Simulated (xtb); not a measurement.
Intended: cyclopentanone (C5H8O), singlet, geometry from GFN2-xTB, atoms displaced at random by about 0.06 Å a coordinate, GFN2-xTB (xtb 6.7.1).

Here is a job for xtb.
```
$ xtb mol.xyz --gfn 2 --chrg 0 --uhf 0 --ohess --iterations 3 --json

# file mol.xyz
14

O      0.89596207     1.97562887    -0.33656892
C      0.34172659     0.86030715    -0.21440817
C      1.10373961    -0.44162003     0.00931764
C      0.02025814    -1.57229549     0.02856601
C     -1.24003811    -0.92872237     0.55451822
C     -1.23003282     0.46782127     0.01915701
H      1.95594062    -0.59389118    -0.66305232
H      1.66821738    -0.43681075     0.98629054
H      0.45100473    -2.41774160     0.62986011
H     -0.06826344    -1.81512357    -1.08571658
H     -1.17963247    -0.87511244     1.59931660
H     -2.11719681    -1.34598783     0.14521760
H     -1.54608389     0.66225192    -1.05227368
H     -1.58340519     1.37592138     0.60590924
```

What the program printed (banner, timings and long lists left out):

```
          :  Broyden damping             0.4000000          :
          :  net charge                          0          :
          :  unpaired electrons                  0          :
          ...................................................

 iter      E             dE          RMSdq      gap      omega  full diag
   1    -18.9709176 -0.189709E+02  0.415E+00    4.13       0.0  T
   2    -19.0135250 -0.426074E-01  0.219E+00    3.23       1.0  T
   3    -19.0198405 -0.631552E-02  0.154E+00    3.79       1.0  T

   *** convergence criteria cannot be satisfied within 3 iterations ***

         #    Occupation            Energy/Eh            Energy/eV
      -------------------------------------------------------------
         1        2.0000           -0.6977232             -18.9860
       ...           ...                  ...                  ...
        11        2.0000           -0.5020777             -13.6622
        12        2.0000           -0.4838258             -13.1656
        13        2.0000           -0.4694208             -12.7736
        14        2.0000           -0.4585438             -12.4776
        15        2.0000           -0.4572839             -12.4433
ERROR STOP

Error termination. Backtrace:
        16        2.0000           -0.4399955             -11.9729
        17        2.0000           -0.3928564             -10.6902 (HOMO)
        18                         -0.2537539              -6.9050 (LUMO)
        19                         -0.0337629              -0.9187
        20                          0.0250326               0.6812
        21                          0.0615585               1.6751
        22                          0.0858106               2.3350
       ...                                ...                  ...
        32                          0.5027963              13.6818
      -------------------------------------------------------------
                  HL-Gap            0.1391026 Eh            3.7852 eV
             Fermi-level           -0.3233052 Eh           -8.7976 eV

########################################################################
[ERROR] Program stopped due to fatal error
-3- Single point calculation terminated
-2- xtb_calculator_singlepoint: Electronic structure method terminated
-1- scf: Self consistent charge iterator did not converge
########################################################################

abnormal termination of xtb
```

### Question
Why isn't this the intended calculation, and what should change?

### Answer
--iterations 3 is too few SCF cycles. The run doesn't converge: `-1- scf: Self consistent charge iterator did not converge`. Mend: leave the default.
```diff
-$ xtb mol.xyz --gfn 2 --chrg 0 --uhf 0 --ohess --iterations 3 --json
+$ xtb mol.xyz --gfn 2 --chrg 0 --uhf 0 --ohess --json
```
The mended run converges to -18.85297 Eh.
